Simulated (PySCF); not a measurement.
Structure elucidation problem

The spectra below were simulated for a compound C5H8F3OP.

1H NMR (500 MHz, computed): δ 1.61 (m, 3H), 1.23 (m, 1H), 0.93 (m, 1H), 0.88 (m, 1H), 0.77 (m, 1H), 0.71 (m, 1H).

13C{1H} NMR (computed): δ 132.5 (C), 15.0 (CH3), 7.9 (CH), 3.6 (CH2), 1.8 (CH2).

- GFN2-xTB geometry
- NMR shieldings at PBE0/pcSseg-1/GIAO
- program: PySCF 2.14
- a single conformation, isolated molecule, non-relativistic, rapidly exchanging positions averaged

References, each an isolated molecule treated in the same way: 1H and 13C vs TMS.

Which of these isomers gave the spectra?
A. C[P@@]1(=O)CC[C@H]1C(F)(F)F
B. C[P@](=O)(C1CC1)C(F)(F)F
C. C/C=C/[P@@](C)(=O)C(F)(F)F
D. C[C@H]1C[P@](=O)(C(F)(F)F)C1
E. C[P@]1(=O)C[C@H](C(F)(F)F)C1

Results:

B. 

5 carbon signals for 5 carbons: no two carbons are equivalent. Carbon types of the structure: 1 × C, 1 × CH, 2 × CH2, 1 × CH3, which accounts for all hydrogens. δC 132.5: CF3 carbon; 3 electronegative neighbours deshield it. δC 15.0: methyl carbon bonded to P. δC 7.9, 3.6, 1.8: three-membered-ring carbon; carbons of three-membered rings are unusually shielded. δH 1.61: hydrogen on a methyl carbon bonded to P. δH 1.23, 0.93, 0.88, 0.77, 0.71: hydrogen on a three-membered-ring carbon; cyclopropane-type protons are shielded by the ring.

The others: C[P@]1(=O)C[C@H](C(F)(F)F)C1 would give 4 carbon signals, not 5; C[C@H]1C[P@](=O)(C(F)(F)F)C1 would give 4 carbon signals, not 5; C/C=C/[P@@](C)(=O)C(F)(F)F would give 4 signals for carbon-bound and other non-exchanging H, not 6; C[P@@]1(=O)CC[C@H]1C(F)(F)F has carbons computed at 134.4, 59.1, 38.3, 17.7, 12.1.

Splittings by 19F and 31P in the carbon and heteronuclear signals aren't shown, as no couplings were computed. Shifts are as computed. Against solution values, carbons near 30 ppm lie about +3 ppm off and those near 130 ppm about +5 ppm. Of 1211 compounds with measured shifts, 218 miss one by over three times the rms of a fit or turn the order of signals round; such compounds aren't used in these exercises. No couplings were computed; multiplicities are counted from neighbouring protons, with m where these are inequivalent, close in shift, in a saturated or five-membered ring or joined by F or P, and br s for small geminal =CH2 splittings.

Time and hardware: 5 timed runs behind this (PBE0/pcSseg-1 NMR shielding; inputs of 18 atoms) took 38 s to 2.5 min of wall time each (median 50 s), on one thread of various Arm Neoverse and Intel Xeon processors (where recorded). Some hosts were shared with other jobs, which can slow a run.
